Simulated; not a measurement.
Relaxation of SiCH2 (start arrangement: both ligands on one centre, atom Si1). Method: PBE/def2-TZVP, restricted.

Input:
```yaml
crystal:
  periodic: [false, false, false]
  atoms:
    - { symbol: Si, position_ang: [0.0, 0.0, -0.1125] }
    - { symbol: C, position_ang: [0.0, 0.0, 1.7575] }
    - { symbol: H, position_ang: [1.2298, 0.0, -0.8225] }
    - { symbol: H, position_ang: [-1.2298, 0.0, -0.8225] }
basis:
  gaussian: { orbitals: def2-TZVP }
hamiltonian:
  xc: pbe
magnetization:
  spin_polarized: false
relax:
  f_tol: 0.004
  max_steps: 150
  escape_saddle: false
```

Output:

```
[...]
integrals: 0.01 GiB planned
520 factors; their error is unknown
mean field: 0.14 GiB planned
mean field evaluation 1: about -8931.7633 eV, gradient 3.4e1 eV
mean field evaluation 2: about -8907.2741 eV, gradient 7.4e1 eV
mean field evaluation 4: about -8935.5797 eV, gradient 3.2e0 eV
mean field evaluation 8: about -8935.6166 eV, gradient 3.2e-2 eV
mean field evaluation 16: about -8935.6074 eV, gradient 2.9e-5 eV
mean field evaluation 32: about -8931.2471 eV, gradient 2.0e1 eV
mean field -8935.60739749 eV, -328.3775150856 hartree, gradient 1.6e-5 eV, S^2 0.000000; 3 other end points of the search recorded, 0 dependent functions left out
the calculation of the forces begins
reference -8935.60743168 eV, -328.3775163420 hartree; 11, 11 occupied and 69, 69 virtual orbitals, 520 factors
relax step   1: F+E_penalty+E_count = -8935.60739749 eV  Δ(F+E_penalty+E_count) = +0.000e0 eV  max|allowed force component| = 3.124e0 eV/Å  Δτ_max = 0.0000 Å  (77 SCF iters, accepted)
these checks for a lower state are left out or cut short: starts, cluster_reference, orbital_swaps, neighbouring_geometries, increment
integrals: 0.01 GiB planned
520 factors; their error is unknown
mean field: 0.14 GiB planned
mean field -8935.74996531 eV, -328.3827543563 hartree, gradient 1.6e-5 eV, S^2 0.000000; 0 other end points of the search recorded, 0 dependent functions left out
the calculation of the forces begins
reference -8935.74999898 eV, -328.3827555938 hartree; 11, 11 occupied and 69, 69 virtual orbitals, 520 factors
relax step   2: F+E_penalty+E_count = -8935.74996531 eV  Δ(F+E_penalty+E_count) = -1.426e-1 eV  max|allowed force component| = 1.294e0 eV/Å  Δτ_max = 0.0317 Å  (31 SCF iters, accepted)
these checks for a lower state are left out or cut short: starts, cluster_reference, orbital_swaps, neighbouring_geometries, increment
integrals: 0.01 GiB planned
520 factors; their error is unknown
mean field: 0.14 GiB planned
mean field -8935.77678379 eV, -328.3837399172 hartree, gradient 1.7e-5 eV, S^2 0.000000; 0 other end points of the search recorded, 0 dependent functions left out
the calculation of the forces begins
reference -8935.77681711 eV, -328.3837411416 hartree; 11, 11 occupied and 69, 69 virtual orbitals, 520 factors
relax step   3: F+E_penalty+E_count = -8935.77678379 eV  Δ(F+E_penalty+E_count) = -2.682e-2 eV  max|allowed force component| = 8.495e-2 eV/Å  Δτ_max = 0.0240 Å  (31 SCF iters, accepted)
these checks for a lower state are left out or cut short: starts, cluster_reference, orbital_swaps, neighbouring_geometries, increment
integrals: 0.01 GiB planned
520 factors; their error is unknown
mean field: 0.14 GiB planned
mean field -8935.77697419 eV, -328.3837469142 hartree, gradient 1.6e-5 eV, S^2 0.000000; 0 other end points of the search recorded, 0 dependent functions left out
the calculation of the forces begins
reference -8935.77700751 eV, -328.3837481389 hartree; 11, 11 occupied and 69, 69 virtual orbitals, 520 factors
relax step   4: F+E_penalty+E_count = -8935.77697419 eV  Δ(F+E_penalty+E_count) = -1.904e-4 eV  max|allowed force component| = 2.034e-2 eV/Å  Δτ_max = 0.0041 Å  (32 SCF iters, accepted)
these checks for a lower state are left out or cut short: starts, cluster_reference, orbital_swaps, neighbouring_geometries, increment
integrals: 0.01 GiB planned
520 factors; their error is unknown
mean field: 0.14 GiB planned
mean field -8935.77699498 eV, -328.3837476782 hartree, gradient 6.9e-5 eV, S^2 0.000000; 0 other end points of the search recorded, 0 dependent functions left out
the calculation of the forces begins
reference -8935.77702831 eV, -328.3837489031 hartree; 11, 11 occupied and 69, 69 virtual orbitals, 520 factors
relax step   5: F+E_penalty+E_count = -8935.77699498 eV  Δ(F+E_penalty+E_count) = -2.079e-5 eV  max|allowed force component| = 1.460e-3 eV/Å  Δτ_max = 0.0014 Å  (21 SCF iters, accepted)
integrals: 0.01 GiB planned
520 factors; their error is unknown
mean field: 0.14 GiB planned
mean field evaluation 64: about -8935.7873 eV, gradient 1.3e-1 eV
mean field evaluation 96: about -8934.9552 eV, gradient 1.5e1 eV
mean field -8935.77699498 eV, -328.3837476782 hartree, gradient 6.9e-5 eV, S^2 0.000000; 4 other end points of the search recorded, 0 dependent functions left out
the calculation of the forces begins
reference -8935.77702831 eV, -328.3837489031 hartree; 11, 11 occupied and 69, 69 virtual orbitals, 520 factors
Total energy: -8935.77702831 eV, -328.3837489031 hartree
Atom 0 at    -0.000000    -0.000000    -0.058823 Å, force     0.000000    -0.000000    -0.001460 eV/Å
Atom 1 at     0.000000     0.000000     1.732967 Å, force     0.000000     0.000000     0.000011 eV/Å
Atom 2 at     1.276488     0.000000    -0.837072 Å, force     0.001092     0.000000     0.000725 eV/Å
Atom 3 at    -1.276488     0.000000    -0.837072 Å, force    -0.001092     0.000000     0.000725 eV/Å
Dipole moment:    -0.000000    -0.000000    -0.571039 e Å
```

Vibrations at the relaxed geometry, end of the output:

```
these checks for a lower state are left out or cut short: stability, starts, cluster_reference, orbital_swaps, neighbouring_geometries, increment
integrals: 0.01 GiB planned
520 factors; their error is unknown
mean field: 0.14 GiB planned
mean field -8935.77698517 eV, -328.3837473178 hartree, gradient 1.3e-6 eV, S^2 0.000000; 0 other end points of the search recorded, 0 dependent functions left out
the calculation of the forces begins
reference -8935.77701850 eV, -328.3837485425 hartree; 11, 11 occupied and 69, 69 virtual orbitals, 520 factors
Total energy: -8935.77702831 eV, -328.3837489031 hartree
Atom 0 at     0.000000     0.000000    -0.058823 Å, force    -0.000000    -0.000000    -0.001460 eV/Å
Atom 1 at     0.000000     0.000000     1.732967 Å, force     0.000000     0.000000     0.000011 eV/Å
Atom 2 at     1.276488     0.000000    -0.837072 Å, force     0.001092     0.000000     0.000724 eV/Å
Atom 3 at    -1.276488     0.000000    -0.837072 Å, force    -0.001092     0.000000     0.000724 eV/Å
Dipole moment:     0.000000    -0.000000    -0.571039 e Å
Vibrations: 166.00 328.93 762.67 909.61 2139.10 2181.28 cm⁻¹, zero-point energy 0.402179 eV
```

Outcome: the network of the start is kept, and the end is planar, 3 bonds (1 C with 1 neighbour, 1 Si with 3 neighbours); minimum. Another start of this set ends 381.6 kJ/mol lower at this level (C=[Si]; C2v). Bonds are judged by distance (1.2 times the sum of covalent radii, 1.32 for bridging hydrogen, 1.5 where pieces are held stiffly; atoms across a flat four-ring of two O, N, S or halogen bridges, and doubly bridged s-block atoms, are not joined).
